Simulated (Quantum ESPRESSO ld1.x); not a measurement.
ld1.x (Quantum ESPRESSO 7.5) input

```
 &input
    atom='Cf',
    iswitch=1,
    rel=2,
    dft='REVPBE',
    config='[Rn] 5f6.5 7s1 7p3.5',
    rel_dist='energy',
    verbosity='high',
    lsmall=.true.,
    prefix='ld1',
    max_out_wfc=37,
    file_charge='ld1.rho',
 /
```

Output (excerpt):

```
     Program LD1 v.7.5 starts

     --------------------------- All-electron run ----------------------------

     dirac relativistic calculation

     atomic number is 98.00
     dft =REVPBE   lsd =0 sic =0 latt =0  beta=0.20 tr2=1.0E-14
     Exchange-correlation= REVPBE
                           (   1   4   4   4   0   0   0)
     mesh =2149 r(mesh) =  99.38811 a.u. xmin = -8.00 dx = 0.00800
     1 Ry =  13.60569312 eV, c = 137.03599908

     n l j   nl                  e(Ry)          e(Ha)          e(eV)
     Spin orbit split results
     1 0 0.5 1S 1( 2.00)   -9958.448739561   -4979.224369780-135491.5975315
     2 0 0.5 2S 1( 2.00)   -1907.887751047    -953.943875523 -25958.1352539
     2 1 0.5 2P 1( 2.00)   -1842.327810258    -921.163905129 -25066.1468183
     2 1 1.5 2P 1( 4.00)   -1454.783847729    -727.391923865 -19793.3425925
     3 0 0.5 3S 1( 2.00)    -493.127646898    -246.563823449  -6709.3434342
     3 1 0.5 3P 1( 2.00)    -463.540211109    -231.770105554  -6306.7858625
     3 1 1.5 3P 1( 4.00)    -372.751507823    -186.375753912  -5071.5426266
     4 0 0.5 4S 1( 2.00)    -132.122512561     -66.061256280  -1797.6183605
     4 1 0.5 4P 1( 2.00)    -118.588440181     -59.294220090  -1613.4779250
     4 1 1.5 4P 1( 4.00)     -94.164717861     -47.082358930  -1281.1762542
     3 2 1.5 3D 1( 4.00)    -327.533408144    -163.766704072  -4456.3190387
     3 2 2.5 3D 1( 6.00)    -309.855613009    -154.927806504  -4215.8003830
     5 0 0.5 5S 1( 2.00)     -32.138657881     -16.069328941   -437.2687165
     5 1 0.5 5P 1( 2.00)     -26.644045216     -13.322022608   -362.5107028
     5 1 1.5 5P 1( 4.00)     -20.410536754     -10.205268377   -277.6994996
     4 2 1.5 4D 1( 4.00)     -73.142851395     -36.571425697   -995.1591902
     4 2 2.5 4D 1( 6.00)     -68.767049927     -34.383524963   -935.6233783
     6 0 0.5 6S 1( 2.00)      -6.289366135      -3.144683067    -85.5711856
     5 2 1.5 5D 1( 4.00)     -12.427302750      -6.213651375   -169.0820676
     5 2 2.5 5D 1( 6.00)     -11.490025841      -5.745012921   -156.3297656
     4 3 2.5 4F 1( 6.00)     -41.082959591     -20.541479795   -558.9621408
     4 3 3.5 4F 1( 8.00)     -39.883295252     -19.941647626   -542.6398759
     6 1 0.5 6P 1( 2.00)      -4.553282001      -2.276641001    -61.9505576
     6 1 1.5 6P 1( 4.00)      -3.380746978      -1.690373489    -45.9974059
     5 3 2.5 5F 1( 6.00)      -2.708513556      -1.354256778    -36.8512043
     5 3 3.5 5F 1( 0.50)      -2.563181627      -1.281590814    -34.8738626
     7 0 0.5 7S 1( 1.00)      -1.207137483      -0.603568741    -16.4239421
     7 1 0.5 7P 1( 2.00)      -0.815711334      -0.407855667    -11.0983181
     7 1 1.5 7P 1( 1.50)      -0.652051961      -0.326025980     -8.8716189
     Averaged results
     1 0     1S 1( 2.00)   -9958.448739561   -4979.224369780-135491.5975315
     2 0     2S 1( 2.00)   -1907.887751047    -953.943875523 -25958.1352539
     2 1     2P 1( 6.00)   -1583.965168572    -791.982584286 -21550.9440011
     3 0     3S 1( 2.00)    -493.127646898    -246.563823449  -6709.3434342
     3 1     3P 1( 6.00)    -403.014408918    -201.507204459  -5483.2903719
     4 0     4S 1( 2.00)    -132.122512561     -66.061256280  -1797.6183605
     4 1     4P 1( 6.00)    -102.305958634     -51.152979317  -1391.9434778
     3 2     3D 1(10.00)    -316.926731063    -158.463365531  -4312.0078453
     5 0     5S 1( 2.00)     -32.138657881     -16.069328941   -437.2687165
     5 1     5P 1( 6.00)     -22.488372908     -11.244186454   -305.9699006
     4 2     4D 1(10.00)     -70.517370514     -35.258685257   -959.4377031
     6 0     6S 1( 2.00)      -6.289366135      -3.144683067    -85.5711856
     5 2     5D 1(10.00)     -11.864936605      -5.932468302   -161.4306864
     4 3     4F 1(14.00)     -40.397437111     -20.198718556   -549.6351323
     6 1     6P 1( 6.00)      -3.771591986      -1.885795993    -51.3151231
     5 3     5F 1( 6.50)      -2.625466739      -1.312733370    -35.7212948
     7 0     7S 1( 1.00)      -1.207137483      -0.603568741    -16.4239421
     7 1     7P 1( 3.50)      -0.706605085      -0.353302542     -9.6138519

     final scf error:  8.1E-15 reached in  33 iterations

     Etot =  -66215.737731 Ry,  -33107.868866 Ha, -900911.007485 eV

     Ekin =   84599.233596 Ry,   42299.616798 Ha, 1151031.210743 eV
     Encl = -173951.409931 Ry,  -86975.704965 Ha,-2366729.501827 eV
     Eh   =   24213.873861 Ry,   12106.936930 Ha,  329446.537066 eV
     Exc  =   -1077.435257 Ry,    -538.717629 Ha,  -14659.253468 eV
```

Run on one thread of a shared host, so times are rough (Intel(R) Xeon(R) Processor @ 2.60GHz): 0.78 s of CPU time, 1.6 s wall, 33 iterations on 2149 mesh points.
